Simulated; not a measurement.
Program: an electronic-structure code.

Input:

```yaml
crystal:
  periodic: [false, false, false]
  atoms:
    - { symbol: B, position_ang: [-0.066614, 1.812536, 0.178933] }
    - { symbol: "N", position_ang: [-0.011756, 0.464385, -0.087298] }
    - { symbol: C, position_ang: [0.039231, -0.758739, -0.291489] }
    - { symbol: F, position_ang: [0.042097, -1.290075, -1.544742] }
    - { symbol: S, position_ang: [0.115106, -2.001976, 0.981572] }
    - { symbol: H, position_ang: [-1.145117, 2.338565, 0.31068] }
    - { symbol: H, position_ang: [0.965251, 2.431766, 0.27326] }
    - { symbol: H, position_ang: [0.154004, -3.053562, 0.123083] }
magnetization:
  spin_polarized: true
  initial_magnetization: 1
basis:
  gaussian: { orbitals: "6-31G*" }
hamiltonian:
  xc: pbe
  dispersion: d4
neb:
  order_check: false
  images: 5
  f_tol: 0.05
  max_iterations: 6
  initial_path: idpp
  final_atoms:
    - { symbol: B, position_ang: [-0.05486266, 1.58941084, 0.25977068] }
    - { symbol: "N", position_ang: [-0.0065298, 0.30342456, -0.22687626] }
    - { symbol: C, position_ang: [0.03697673, -0.8542626, -0.67207607] }
    - { symbol: F, position_ang: [0.02462494, -1.12950325, -2.00198088] }
    - { symbol: S, position_ang: [0.12252401, -2.40237243, 0.2049692] }
    - { symbol: H, position_ang: [-1.1303155, 2.08648489, 0.49145755] }
    - { symbol: H, position_ang: [0.97999095, 2.18041418, 0.45259174] }
    - { symbol: H, position_ang: [0.11979334, -1.83069618, 1.43614305] }
```

Command:

```bash
$ dft run input.yaml --threads 1 --pin off --max-ram 2048MiB --backend cpu --events-out ev --progress --plain --runs-dir out
```

Question: Does this input run?

Answer: The input was rejected before any iteration.

```
Error: a molecule whose nuclei and cores have a total charge of 46 cannot have a net charge of 0 together with 1 unpaired electrons
```

Timing: the PBE-D4/6-31G* path search behind this (8 atoms in its input) lasted 0.02 s of wall time on one thread of Arm Neoverse V2. The host was shared with other jobs. The program was a development build.
